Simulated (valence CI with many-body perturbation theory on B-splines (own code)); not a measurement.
The numbers below are computed, except where a source is named.
Cf⁵⁷⁺ in three bases

Method: valence CI with perturbative core correlation (CI+MBPT): five valence electrons over a frozen Dirac-Fock core [Kr], radial functions for each j: 7 s, 7 p, 8 d, 6 f, 4 g, 1 h, with the one-electron correlation potential Σ1, the two-electron term Σ2, the three-electron term Σ3, Breit, model QED; selected CI, second order for the rest, scaled by the run's own slope (own B-spline code, finite nucleus).

The last digits are not significant, and no measured levels were compared; by estimate large intervals hold to a few tenths of a per cent, small ones and those within an open d or f shell to about a per cent. Among the levels kept, up to 350 cm⁻¹ of a level comes from second order outside the variational space, and about a tenth of that is noise between levels of different J, which matters for small intervals. The list stops below the first excitations out of the core. Only levels of the ground parity were solved; by the run's estimate the other parity begins above the list, which can be wrong where configurations are misplaced.

The reference run has the lowest level (4d3/2^4 4d5/2) J=5/2 and an ionisation energy of 3583.08 eV. Its largest variational space holds 19999 state functions.

Levels are named by their leading jj configuration (3d3/2^4 stands for four electrons in 3d with j = 3/2), which in mixed levels can hold well under half, so a name can repeat and another be missing. Letters in brackets count levels of one name in rising energy.

Changed runs:
A. basis 6 s, 6 p, 5 d, 5 f, 1 g
B. basis 5 s, 5 p, 4 d, 4 f

Excitation energies of the reference run in cm⁻¹, and shifts in cm⁻¹:

```tsv
Level	Reference	A	B
(4d3/2^3 4d5/2^2) J=5/2 [a]	577674	-295	-743
(4d3/2^3 4d5/2^2) J=7/2 [a]	630338	-137	+95
(4d3/2^3 4d5/2^2) J=3/2 [a]	638917	-117	+67
(4d3/2^3 4d5/2^2) J=11/2	641104	-27	+105
(4d3/2^3 4d5/2^2) J=9/2	664957	-65	+556
(4d3/2^3 4d5/2^2) J=5/2 [b]	683156	-21	+956
(4d3/2^3 4d5/2^2) J=7/2 [b]	701289	+18	+1028
(4d3/2^3 4d5/2^2) J=1/2	704891	-18	+1126
(4d3/2^3 4d5/2^2) J=3/2 [b]	789468	+158	+1709
(4d3/2^2 4d5/2^3) J=5/2 [a]	1201250	-382	-872
(4d3/2^2 4d5/2^3) J=7/2 [a]	1244870	-289	-138
(4d3/2^2 4d5/2^3) J=11/2	1250870	-190	-180
Ionisation energy (eV)	3583.08	-0.08	-0.22
```

Timing: 3 timed runs behind this needed 67 s to 2.7 min of wall time each, on one thread of Arm Neoverse N1. The hosts were shared with other jobs.
